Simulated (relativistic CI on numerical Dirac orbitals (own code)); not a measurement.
A reference radial Dirac CI calculation of Og²⁺ gave the lowest total energy -54638.15597 Ha in 12 SCF steps, from this input:

```
atom Og  Z=118  charge=2  electrons=116
nucleus A=295  rms_radius_fm=6.1352
hamiltonian dirac-coulomb  breit=on  qed=on  c_scale=1
orbitals kli  potential=per-configuration
slater_scale 1
correlation none
mixing on
grid step=0.0125 r_max=107.9
scf mixing=0.4 start=green max_iterations=150 tolerance=2e-08 node_fill=0.05
configurations
  [Rn] 5f14 6d10 7s2 7p4
end
```

One setting was then changed (and the iteration limit cut to 81), and the output read:

```
SCF 1: [Rn] 5f14 6d10 7s2 7p4
 iter      energy (Ha)   residual   last orbital (Ha)
    1    -54734.691079   3.72e+00     -1.43272
    2    -54794.928441   1.77e+00     -0.96900
    3    -54803.840720   6.30e-01     -0.87864
    4    -54805.177885   8.46e-02     -0.90770
    5    -54805.184875   3.17e-02     -0.89740
orbital energies (Ha): 6s -8.8228  6p1/2 -7.0877  6p3/2 -4.3609  6d3/2 -2.2449  6d5/2 -1.9886  7s -1.7725  7p1/2 -1.2978  7p3/2 -0.8974
configuration averages (Ha): Dirac-Coulomb, Breit, QED
  7p4                         -54805.184875   99.027060   68.368919
levels: no., configuration, term, J, E (cm-1), weight
   1 7p4                    3P   2                0.0  0.71
   2 7p4                    1S   0            13008.6  0.61
   3 7p4                    3P   1            91541.2  1.00
   4 7p4                    1D   2            97577.2  0.71
   5 7p4                    3P   0           199166.7  0.61
lowest total energy -54638.084962 Ha
end: converged
```

Question: Which setting was changed?
A. Breit term
B. SCF tolerance
C. configuration list
D. charge

Answer: B. The SCF tolerance 0.05. This setting is bad on purpose; its numbers may not be properties of the ion.
